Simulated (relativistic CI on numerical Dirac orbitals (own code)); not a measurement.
Radial parameters of Th¹¹⁺

Method of calculation: Dirac-Coulomb-Breit CI, separate exchange-only KLI orbitals for each configuration, model QED, unscaled Slater integrals (own radial code, finite nucleus).

Slater integrals F^k, G^k are unscaled and averaged over j, outside the closed core [Xe] 4f14; ζ comes from projecting the Hamiltonian with its Breit term on Σ l·s of the shell.

- 5d¹⁰6p: ζ(6p) = 63142 cm⁻¹; <r>(6p) = 1.569, <r^2>(6p) = 2.734 (bohr units).
- 5d¹⁰6d: ζ(6d) = 6045.4 cm⁻¹; <r>(6d) = 1.874, <r^2>(6d) = 3.903 (bohr units).
- 5d¹⁰5f: ζ(5f) = 1662.4 cm⁻¹; <r>(5f) = 1.19, <r^2>(5f) = 1.616 (bohr units).

In this model ζ of a weakly bound d, f or g electron outside closed shells comes out too small, for d by up to a factor of two or three and at times with the wrong sign; that of an outer p electron is too small as well.

Averages of the first 10 configurations, taken without configuration mixing, which lowers the lowest level and can move excited configurations by several eV; other configurations of the list can lie among them:

| Configuration | Parity | States | Average energy above the lowest level (eV) |
| --- | --- | --- | --- |
| 5d¹⁰6s | even | 2 | 0.0 |
| 5d¹⁰6p | odd | 6 | 28.2 |
| 5d¹⁰6d | even | 10 | 62.4 |
| 5d¹⁰5f | odd | 14 | 37.0 |
| 5d⁹6s² | even | 10 | 62.4 |
| 5d⁹6s5f | odd | 280 | 98.1 |
| 5d¹⁰6f | odd | 14 | 95.7 |
| 5d¹⁰6g | even | 18 | 124.2 |
| 5d¹⁰7s | even | 2 | 77.5 |
| 5d⁹6s6p | odd | 120 | 89.3 |

The run behind this needed 1.2 s (wall time) on one thread of Arm Neoverse V1. The host was shared with other jobs, which can slow a run.
